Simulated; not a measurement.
Consider the formal hydrolysis of the Si–N bond: `N[SiH]1[SiH2]CS1` + H₂O → `O[SiH]1[SiH2]CS1` + NH₃.

Isolated molecules relaxed with PBE0-D4/def2-TZVP; ΔE leaves out vibrations. CCSD(T)/CBS is the MP2 limit (def2-TZVPP, def2-QZVPP) plus CCSD(T) − MP2 in def2-TZVPP, frozen cores. This one scheme is used for every species. Functionals use def2-TZVPP. One conformer a species, not always the lowest.

**Question.** Is it downhill or uphill in electronic energy at CCSD(T)/CBS, and by how much? (Estimate.)

**Answer.** The program gave: Downhill: ΔE = -0.38 eV.

**Question.** What do these levels give: PBE-D4, r2SCAN-D4, ωB97X-V, PBE, PBE0, HF/def2-TZVPP, MP2/def2-TZVPP, CCSD/def2-TZVPP, CCSD(T)/def2-TZVPP, SCS-MP2/def2-QZVPP, HF/CBS(def2), MP2/CBS(def2)? (An estimate is asked.)

**Answer.** Computed: PBE-D4 -0.38, r2SCAN-D4 -0.43, ωB97X-V -0.41, PBE -0.40, PBE0 -0.39, HF/def2-TZVPP -0.46, MP2/def2-TZVPP -0.39, CCSD/def2-TZVPP -0.41, CCSD(T)/def2-TZVPP -0.41, SCS-MP2/def2-QZVPP -0.40, HF/CBS(def2) -0.46, MP2/CBS(def2) -0.36 eV.

Largest T1 diagnostic among the species: 0.013.

In def2-TZVPP, CCSD(T) changes the Hartree–Fock value by +0.06 eV (the triples alone add +0.00 eV) and MP2 changes it by +0.07 eV. The D4 term adds +0.03 eV with B3LYP and +0.02 eV with PBE0; it sums over pairs of atoms, weighted by their polarisabilities, and B3LYP, whose exchange is more repulsive, gets the larger term.

B3LYP here is the variant with VWN-RPA as its local correlation; programs differ in this.

Wall-clock times of runs on species here (3 to 12 atoms): PBE-D4/def2-TZVPP single point (4 runs), 0.25 to 3 s each; CCSD(T)/def2-TZVPP single point (4 runs), 0.3 s to 3.1 min each. They ran on 2 to 4 threads of various AMD EPYC and Arm Neoverse processors (where recorded). Some hosts were shared with other jobs. The program was a development build.
